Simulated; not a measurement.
Consider the cleavage of the Si–Si bond: `C[SiH](O)[Si](O)(O)O` + NH₃ → `N[Si](O)(O)O` + `C[SiH2]O`.

Isolated molecules relaxed with PBE0-D4/def2-TZVP; ΔE leaves out vibrations. CBS: MP2 limit from def2 TZ/QZ plus the TZ coupled-cluster correction, frozen cores. This one scheme is used for every species. DFT in def2-TZVPP. B3LYP here is the variant with VWN-RPA as its local correlation; programs differ in this. One conformer a species, not always the lowest.

(1) Is it downhill or uphill in electronic energy at CCSD(T)/CBS, and by how much? (An estimate is asked.)

(2) What do these levels give: B3LYP-D4, ωB97X-V, PBE, r2SCAN, B3LYP, HF/def2-TZVPP, MP2/def2-TZVPP, CCSD/def2-TZVPP, MP2/def2-QZVPP, HF/CBS(def2), MP2/CBS(def2), CCSD/CBS(def2)? (Best estimate.)

Largest T1 diagnostic among the species: 0.012.

## Answers

(1) Computed: Downhill: ΔE = -0.91 eV.

(2) The program gave: B3LYP-D4 -0.83, ωB97X-V -0.87, PBE -0.69, r2SCAN -0.88, B3LYP -0.92, HF/def2-TZVPP -1.19, MP2/def2-TZVPP -0.98, CCSD/def2-TZVPP -0.97, MP2/def2-QZVPP -0.97, HF/CBS(def2) -1.20, MP2/CBS(def2) -0.96, CCSD/CBS(def2) -0.95 eV.

From PBE to PBE0 (25 % exact exchange), in def2-TZVPP and without D4, ΔE moves by −0.12 eV. The D4 term adds +0.08 eV with B3LYP and +0.05 eV with PBE0; it sums over pairs of atoms, weighted by their polarisabilities, and B3LYP, whose exchange is more repulsive, gets the larger term.

Wall times of runs on species here (4 to 15 atoms): PBE0-D4/def2-TZVPP single point (4 runs), 0.46 to 11 s each on 2 to 4 threads, plus one NVIDIA H100 GPU for one of the runs; PBE0-D4/def2-TZVP vibrational analysis (3 runs), 7.5 s to 2.1 min each on 2 to 4 threads. They ran on AMD EPYC 7R13 or AMD EPYC 9R45 (where recorded). Some hosts and some GPUs were shared, so the times are rough. The program was a development build.
